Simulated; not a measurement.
All-electron atom: Pu11+ in [Hg] 5f1 6p2.

Calculated with a radial shooting solver on a logarithmic mesh with Libxc functionals: Dirac Kohn-Sham, LB94 model potential, spin-unpolarised, spherical densities, finite nucleus; open shells fill j = l - 1/2 first; Fermi nuclear charge, rms radius 5.8948 fm.

Energy parts (eV):
part                   energy
kinetic            1000753.51
electron-nucleus  -2079654.09
Hartree             285742.31
(The LB94 potential has no energy functional, so no total or exchange-correlation energy is given.)

Orbitals (lengths in bohr, moments of r in powers of bohr; r(90%) holds 90 % of the orbital's charge):
[
 {"orbital": "1s1/2", "occ.": "2", "eigenvalue (eV)": "-122420.9", "<1/r>": "127.4", "<r^2>": "0.0002459", "<r^4>": "1.740e-07", "r(90%)": "0.0245"},
 {"orbital": "2s1/2", "occ.": "2", "eigenvalue (eV)": "-23224.17", "<1/r>": "32.39", "<r^2>": "0.003606", "<r^4>": "0.00002331", "r(90%)": "0.0865"},
 {"orbital": "2p1/2", "occ.": "2", "eigenvalue (eV)": "-22461.80", "<1/r>": "32.44", "<r^2>": "0.002465", "<r^4>": "0.00001318", "r(90%)": "0.0747"},
 {"orbital": "2p3/2", "occ.": "4", "eigenvalue (eV)": "-18170.47", "<1/r>": "23.40", "<r^2>": "0.003626", "<r^4>": "0.00002587", "r(90%)": "0.0887"},
 {"orbital": "3s1/2", "occ.": "2", "eigenvalue (eV)": "-6049.571", "<1/r>": "11.75", "<r^2>": "0.02333", "<r^4>": "0.0008273", "r(90%)": "0.210"},
 {"orbital": "3p1/2", "occ.": "2", "eigenvalue (eV)": "-5692.249", "<1/r>": "11.69", "<r^2>": "0.02087", "<r^4>": "0.0006963", "r(90%)": "0.202"},
 {"orbital": "3p3/2", "occ.": "4", "eigenvalue (eV)": "-4698.752", "<1/r>": "9.302", "<r^2>": "0.02694", "<r^4>": "0.001135", "r(90%)": "0.228"},
 {"orbital": "3d3/2", "occ.": "4", "eigenvalue (eV)": "-4121.296", "<1/r>": "9.209", "<r^2>": "0.02016", "<r^4>": "0.0007144", "r(90%)": "0.204"},
 {"orbital": "3d5/2", "occ.": "6", "eigenvalue (eV)": "-3921.918", "<1/r>": "8.738", "<r^2>": "0.02177", "<r^4>": "0.0008208", "r(90%)": "0.211"},
 {"orbital": "4s1/2", "occ.": "2", "eigenvalue (eV)": "-1697.577", "<1/r>": "5.033", "<r^2>": "0.1080", "<r^4>": "0.01669", "r(90%)": "0.443"},
 {"orbital": "4p1/2", "occ.": "2", "eigenvalue (eV)": "-1534.031", "<1/r>": "4.936", "<r^2>": "0.1072", "<r^4>": "0.01683", "r(90%)": "0.445"},
 {"orbital": "4p3/2", "occ.": "4", "eigenvalue (eV)": "-1273.392", "<1/r>": "4.112", "<r^2>": "0.1341", "<r^4>": "0.02612", "r(90%)": "0.496"},
 {"orbital": "4d3/2", "occ.": "4", "eigenvalue (eV)": "-1009.347", "<1/r>": "3.942", "<r^2>": "0.1326", "<r^4>": "0.02697", "r(90%)": "0.502"},
 {"orbital": "4d5/2", "occ.": "6", "eigenvalue (eV)": "-961.5873", "<1/r>": "3.776", "<r^2>": "0.1410", "<r^4>": "0.03040", "r(90%)": "0.517"},
 {"orbital": "4f5/2", "occ.": "6", "eigenvalue (eV)": "-614.8892", "<1/r>": "3.529", "<r^2>": "0.1321", "<r^4>": "0.03074", "r(90%)": "0.519"},
 {"orbital": "4f7/2", "occ.": "8", "eigenvalue (eV)": "-602.0911", "<1/r>": "3.466", "<r^2>": "0.1362", "<r^4>": "0.03255", "r(90%)": "0.527"},
 {"orbital": "5s1/2", "occ.": "2", "eigenvalue (eV)": "-519.8185", "<1/r>": "2.282", "<r^2>": "0.4498", "<r^4>": "0.2824", "r(90%)": "0.895"},
 {"orbital": "5p1/2", "occ.": "2", "eigenvalue (eV)": "-454.4272", "<1/r>": "2.178", "<r^2>": "0.4832", "<r^4>": "0.3309", "r(90%)": "0.933"},
 {"orbital": "5p3/2", "occ.": "4", "eigenvalue (eV)": "-388.5365", "<1/r>": "1.864", "<r^2>": "0.6017", "<r^4>": "0.5109", "r(90%)": "1.04"},
 {"orbital": "5d3/2", "occ.": "4", "eigenvalue (eV)": "-290.8359", "<1/r>": "1.664", "<r^2>": "0.7283", "<r^4>": "0.7755", "r(90%)": "1.16"},
 {"orbital": "5d5/2", "occ.": "6", "eigenvalue (eV)": "-280.6653", "<1/r>": "1.603", "<r^2>": "0.7724", "<r^4>": "0.8706", "r(90%)": "1.19"},
 {"orbital": "6s1/2", "occ.": "2", "eigenvalue (eV)": "-211.3298", "<1/r>": "1.082", "<r^2>": "1.762", "<r^4>": "4.204", "r(90%)": "1.75"},
 {"orbital": "6p1/2", "occ.": "2", "eigenvalue (eV)": "-187.9769", "<1/r>": "1.012", "<r^2>": "1.992", "<r^4>": "5.404", "r(90%)": "1.87"},
 {"orbital": "5f5/2", "occ.": "1", "eigenvalue (eV)": "-171.8629", "<1/r>": "1.248", "<r^2>": "1.210", "<r^4>": "2.288", "r(90%)": "1.53"},
 {"orbital": "6p3/2", "occ.": "0", "eigenvalue (eV)": "-170.7308", "<1/r>": "0.9028", "<r^2>": "2.390", "<r^4>": "7.719", "r(90%)": "2.04"},
 {"orbital": "5f7/2", "occ.": "0", "eigenvalue (eV)": "-170.1008", "<1/r>": "1.230", "<r^2>": "1.241", "<r^4>": "2.398", "r(90%)": "1.55"}
]

The highest occupied level is 5f5/2 at -171.86 eV. Summed over all electrons, <r^2> = 25.20 bohr^2, which gives a Langevin (diamagnetic) susceptibility term of -20 x 10^-6 cm^3/mol. The electron density at the nucleus is 7.255e+06 e/bohr^3.

Timing: the run behind this took 0.19 s on one thread (processor not recorded).
